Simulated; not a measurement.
Geometry optimisation, RKS revPBE/def2-SVP.

input.yaml

```yaml
crystal:
  periodic: [false, false, false]
  atoms:
    - { symbol: O, position_ang: [-0.2788, -1.9575, -1.5846] }
    - { symbol: In, position_ang: [0.3485, -0.3423, -1.8877] }
    - { symbol: Si, position_ang: [0.1591, 1.1208, -0.1711] }
    - { symbol: Al, position_ang: [0.1785, -0.0982, 1.8528] }
    - { symbol: Cl, position_ang: [-1.7512, 1.4143, -0.8881] }
    - { symbol: Cl, position_ang: [1.1023, 2.9869, 0.1941] }
    - { symbol: H, position_ang: [-1.0787, -1.9515, -0.9815] }
    - { symbol: H, position_ang: [1.2342, 0.0017, -1.5372] }
    - { symbol: H, position_ang: [1.6621, -0.33113, 2.58701] }
    - { symbol: H, position_ang: [-1.09041, -0.53205, 2.63349] }
basis:
  gaussian: { orbitals: def2-SVP }
hamiltonian:
  xc: revpbe
relax:
  f_tol: 0.015
  max_steps: 40
```

Launched with:

```bash
$ dft run input.yaml --threads 2 --pin off --max-ram 3072MiB --backend cpu --events-out ev --progress --plain --runs-dir out
```

Problem. Where does it end, and by what steps?

Solution. It did not converge within its limit. After 39 steps the energy has fallen by 17.444 eV; In2 moved furthest, 2.05 Å. The start is strongly strained (largest force component 40 eV/Å), so its close contacts needn't be bonds. Parted: In2–Si3 (2.26 → 4.10 Å), In2–H8 (1.01 → 4.62 Å). Joined: O1–Al4 (3.93 → 1.91 Å), Si3–H8 (2.07 → 1.53 Å).

| step | energy less start (eV) | largest force component (eV/Å) | accepted |
| --- | --- | --- | --- |
| 0 | 0.0000 | 40.435 | yes |
| 2 | -11.8181 | 3.782 | yes |
| 4 | -13.7507 | 1.995 | yes |
| 6 | -14.9578 | 2.236 | yes |
| 8 | -15.4571 | 2.328 | yes |
| 10 | -15.7610 | 2.107 | yes |
| 12 | -16.5330 | 1.904 | yes |
| 14 | -16.9722 | 3.013 | no |
| 16 | -17.2468 | 0.092 | yes |
| 18 | -17.2594 | 0.363 | yes |
| 20 | -17.2677 | 0.082 | yes |
| 22 | -17.2692 | 0.023 | yes |
| 24 | -17.2681 | 0.501 | no |
| 26 | -17.2725 | 0.200 | yes |
| 28 | -17.2744 | 0.334 | yes |
| 30 | -17.2811 | 0.167 | yes |
| 32 | -17.2900 | 0.221 | yes |
| 34 | -17.3198 | 0.590 | yes |
| 36 | -17.3864 | 0.141 | yes |
| 38 | -17.4282 | 0.242 | yes |
| 39 | -17.4442 | 0.356 | yes |

```xyz
10
Properties=species:S:1:pos:R:3
O -0.404 -1.676 -0.288
In -1.427 -1.280 -2.327
Si 0.717 1.453 -0.154
Al 0.044 -0.564 1.194
Cl -0.831 1.548 -1.804
Cl 0.538 3.347 0.788
H -0.155 -2.614 -0.121
H 1.964 1.572 -1.030
H 1.326 -1.246 1.909
H -1.287 -0.229 2.050
```

Run time: 93 s on 2 threads of AMD EPYC 9R14 (Zen 4) (shared host), peak memory 0.22 GiB.
